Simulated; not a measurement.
Effect of the nuclear size on neutral flerovium, [Rn] 5f14 6d10 7s2 7p2. Method: Dirac Kohn-Sham, LDA (Slater exchange, Perdew-Wang correlation), spin-unpolarised, spherical densities, finite nucleus; open shells are shared between the two j in proportion to 2j + 1; Fermi nuclear charge, rms radius 6.1 fm; computed with a radial shooting solver on a logarithmic mesh with Libxc functionals. The rms radius is varied about that value; shifts are against it.

rms radius (fm)  total energy shift (eV)  density at nucleus (e/bohr^3)  1s1/2 shift (meV)  2s1/2 shift (meV)  6s1/2 shift (meV)  6p1/2 shift (meV)  7s1/2 shift (meV)  7p1/2 shift (meV)  7p3/2 shift (meV)
4.9866                             -1140                      5.083e+07            -401000             -87800               -464              -69.6              -60.1              -3.01               3.16
5.6763                              -437                      4.481e+07            -154000             -33600               -177              -26.8              -23.0              -1.16               1.21
6.1036                                 0                      4.175e+07              0.000              0.000              0.000              0.000              0.000              0.000              0.000
6.5553                               464                      3.895e+07             163000              35600                188               28.5               24.3               1.24              -1.29
7.4586                              1390                      3.433e+07             491000             107000                563               86.1               72.9               3.76              -3.89

Slopes of the eigenvalues against <r^2> in GHz/fm^2, as finite differences over the two radii next to the reference (eigenvalue slopes, not the field-shift constants of lines): 1s1/2 7130000, 2s1/2 1560000, 6s1/2 8210, 6p1/2 1240, 7s1/2 1060, 7p1/2 54.1, 7p3/2 -56.3.

Time and hardware: 5 timed runs behind this took 0.26 s of wall time each, on one thread (processor not recorded).
